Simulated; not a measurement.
Values are calculated unless marked as measured or tabulated.
Species: Am5+. Configuration: [Rn] 5f3 6d1 (not the ground configuration).

Level of theory: scalar-relativistic Kohn-Sham, PBE, spin-polarised, spherical densities, finite nucleus; open shells are filled with parallel spins first (spin-orbit coupling, left out, can overturn this in heavy ions); Fermi nuclear charge, rms radius 5.9048 fm (a radial shooting solver on a logarithmic mesh with Libxc functionals).

Energy parts (eV):
part                       energy
total                  -826158.09
kinetic                 983746.26
electron-nucleus      -2096327.03
Hartree                 299961.75
exchange-correlation    -13539.07

Orbitals (lengths in bohr, moments of r in powers of bohr; <r^-3> diverges for s and p1/2; r(max) is where P^2 peaks):
1s up: occ. 1; eigenvalue (eV) -125468.9; r(max) 0.007663
1s down: occ. 1; eigenvalue (eV) -125468.9; r(max) 0.007663
2s up: occ. 1; eigenvalue (eV) -23810.52; r(max) 0.04596
2s down: occ. 1; eigenvalue (eV) -23810.48; r(max) 0.04596
2p up: occ. 3; eigenvalue (eV) -19579.73; <r^-3> 54500; r(max) 0.03962
2p down: occ. 3; eigenvalue (eV) -19579.70; <r^-3> 54500; r(max) 0.03962
3s up: occ. 1; eigenvalue (eV) -6127.518; r(max) 0.1303
3s down: occ. 1; eigenvalue (eV) -6127.092; r(max) 0.1303
3p up: occ. 3; eigenvalue (eV) -4961.525; <r^-3> 13390; r(max) 0.1339
3p down: occ. 3; eigenvalue (eV) -4961.078; <r^-3> 13390; r(max) 0.1339
3d up: occ. 5; eigenvalue (eV) -3995.886; <r^-3> 1444; r(max) 0.1096
3d down: occ. 5; eigenvalue (eV) -3995.524; <r^-3> 1444; r(max) 0.1096
4s up: occ. 1; eigenvalue (eV) -1642.334; r(max) 0.2896
4s down: occ. 1; eigenvalue (eV) -1642.044; r(max) 0.2897
4p up: occ. 3; eigenvalue (eV) -1261.619; <r^-3> 3582; r(max) 0.3110
4p down: occ. 3; eigenvalue (eV) -1261.377; <r^-3> 3582; r(max) 0.3110
4d up: occ. 5; eigenvalue (eV) -894.6366; <r^-3> 354.6; r(max) 0.3137
4d down: occ. 5; eigenvalue (eV) -894.3644; <r^-3> 354.5; r(max) 0.3138
4f up: occ. 7; eigenvalue (eV) -512.2491; <r^-3> 80.41; r(max) 0.2707
4f down: occ. 7; eigenvalue (eV) -511.8240; <r^-3> 80.40; r(max) 0.2708
5s up: occ. 1; eigenvalue (eV) -423.3842; r(max) 0.5966
5s down: occ. 1; eigenvalue (eV) -421.9596; r(max) 0.5961
5p up: occ. 3; eigenvalue (eV) -303.3244; <r^-3> 886.1; r(max) 0.6637
5p down: occ. 3; eigenvalue (eV) -301.5043; <r^-3> 891.0; r(max) 0.6629
5d up: occ. 5; eigenvalue (eV) -180.5821; <r^-3> 73.71; r(max) 0.7435
5d down: occ. 5; eigenvalue (eV) -178.4188; <r^-3> 74.19; r(max) 0.7420
5f up: occ. 3; eigenvalue (eV) -66.7661; <r^-3> 9.649; r(max) 0.9133
5f down: occ. 0; eigenvalue (eV) -64.4235; <r^-3> 9.658; r(max) 0.9113
6s up: occ. 1; eigenvalue (eV) -112.3826; r(max) 1.232
6s down: occ. 1; eigenvalue (eV) -110.1521; r(max) 1.233
6p up: occ. 3; eigenvalue (eV) -80.0882; <r^-3> 177.2; r(max) 1.443
6p down: occ. 3; eigenvalue (eV) -78.1147; <r^-3> 174.6; r(max) 1.446
6d up: occ. 1; eigenvalue (eV) -48.3853; <r^-3> 11.31; r(max) 1.833
6d down: occ. 0; eigenvalue (eV) -46.8322; <r^-3> 10.98; r(max) 1.842

The highest occupied level is 6d up at -48.385 eV. The configuration is held as typed, so some empty levels lie below it. The electron density at the nucleus is 8.753e+06 e/bohr^3 (large components only). The density falls to 0.001 e/bohr^3 at r = 3.36 bohr. Summed over all electrons, <r^2> = 45.27 bohr^2, which gives a Langevin (diamagnetic) susceptibility term of -35.9 x 10^-6 cm^3/mol.

The calculation behind this needed 0.43 s of wall time on one thread (processor not recorded).
